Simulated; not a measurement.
Reactions of C3H4Se (`C=CC=[Se]`).

Isolated molecules relaxed with PBE0-D4/def2-TZVP; ΔE leaves out vibrations. CCSD(T)/CBS adds triple-zeta CCSD(T) − MP2 to the extrapolated MP2 energy (def2 sets, frozen cores). This one scheme is used for every species, atoms too. No spin–orbit coupling; open shells (•) take unrestricted orbitals. Spin–orbit coupling would lower the free atoms: a little for C; clearly for Se. Bonds to Br, Se are less sure, by a few kJ/mol each and by 10 to 20 or more in all where they break to atoms, as the def2 sets lack core-valence functions. Scalar relativity is left out up to krypton. Each species was taken in one conformer, which may not be the lowest.

Task: Order these by ΔE at CCSD(T)/CBS, lowest first. (An estimate is asked.)
A. `C=CC=[Se]` → 3 C• + 4 H• + Se•
B. `C=CC=[Se]` + HBr → `[Se]=CBr` + `C=C`
C. `C=CC=[Se]` → `C=C=C[SeH]`
D. `C=CC=[Se]` + CH₃SH → `C=CSC` + `C=[Se]`
E. `C=CC=[Se]` → `C=C1C[Se]1`
F. `C=CC=[Se]` + `CBN` → `CBNC=[Se]` + `C=C`

Result: F (0.00 eV), E (+0.19 eV), D (+0.34 eV), B (+0.45 eV), C (+0.63 eV), A (+32.84 eV).

Largest T1 diagnostic: 0.018, for `C=CC=[Se]`.

Wall times of runs on species here (2 to 11 atoms): PBE0-D4/def2-TZVP relaxation (11 runs), 2.4 to 80 s each; PBE0-D4/def2-TZVP vibrational analysis (11 runs), 3.5 s to 7.5 min each. They ran on 2 to 4 threads of various AMD EPYC, Arm Neoverse and Intel Xeon processors (where recorded). Some hosts were shared, so the times are rough. The program was a development build.
